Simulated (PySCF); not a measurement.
# Electron correlation in Ds⁷⁴⁺ (darmstadtium, charge +74)

Starting occupation: [Kr]. Computed with PySCF 2.14 in an uncontracted even-tempered set (17 s from 6.9 bohr⁻², ratio 2.6; 16 p from 9 bohr⁻², ratio 2.6; 11 d from 9 bohr⁻², ratio 2.6; 5 f from 9.2 bohr⁻², ratio 2.8), with X2C-1e with screened-nucleus spin-orbit coupling, Gaussian nucleus. Frozen: [Ar] 3d10; 8 electrons correlated; the 110 highest virtual spinors left out.

MP2 pair energies summed by pair of shells (mhartree):

```
       pair   energy  share (%)
4p3/2-4p3/2  -147.54       44.6
4p1/2-4p3/2   -99.13       30.0
4p3/2-4s1/2   -32.45        9.8
4p1/2-4p1/2   -23.81        7.2
4p1/2-4s1/2   -16.70        5.1
4s1/2-4s1/2   -10.82        3.3
```

Total MP2 correlation energy: -330.44 mhartree.

The virtual space was cut to 74 spinors, which keep -325.57 of the -330.44 mhartree of MP2 correlation.

```tsv
level	correlation energy (mhartree)
CCSD	-340.60
(T)	-0.92
CCSD(T)	-341.52
```

Diagnostics: T1 = 5.6e-05, largest double amplitude 0.024.

Cost of the coupled-cluster step: 61 s of wall time on 1 thread of Intel(R) Xeon(R) Platinum 8259CL CPU @ 2.50GHz (shared host), for 8 occupied and 74 virtual spinors.

Iterations:

```
Init t2, MP2 energy = -0.325572613457793
CCSD nocc = 8, nmo = 82
Init t2, MP2 energy = -0.325572613457793
Init E_corr(GCCSD) = -0.325572613457793
cycle = 1  E_corr(GCCSD) = -0.339184319631084  dE = -0.0136117062  norm(t1,t2) = 0.00531557
cycle = 2  E_corr(GCCSD) = -0.340397947505474  dE = -0.00121362787  norm(t1,t2) = 0.000937788
cycle = 3  E_corr(GCCSD) = -0.340605983145804  dE = -0.00020803564  norm(t1,t2) = 0.000216338
cycle = 4  E_corr(GCCSD) = -0.340596944554582  dE = 9.03859122e-06  norm(t1,t2) = 1.22445e-05
cycle = 5  E_corr(GCCSD) = -0.340597263751529  dE = -3.19196947e-07  norm(t1,t2) = 7.98031e-07
cycle = 6  E_corr(GCCSD) = -0.340597250641055  dE = 1.31104744e-08  norm(t1,t2) = 4.67016e-08
cycle = 7  E_corr(GCCSD) = -0.340597250622  dE = 1.90553684e-11  norm(t1,t2) = 1.73394e-09
GCCSD converged
E(GCCSD) = -39853.42090877587  E_corr = -0.3405972506219995
```

At this charge the one-electron X2C treatment keeps the bare 1/r₁₂, with no two-electron picture change or Breit term. The effect here is smaller than on the frozen 1s shell.
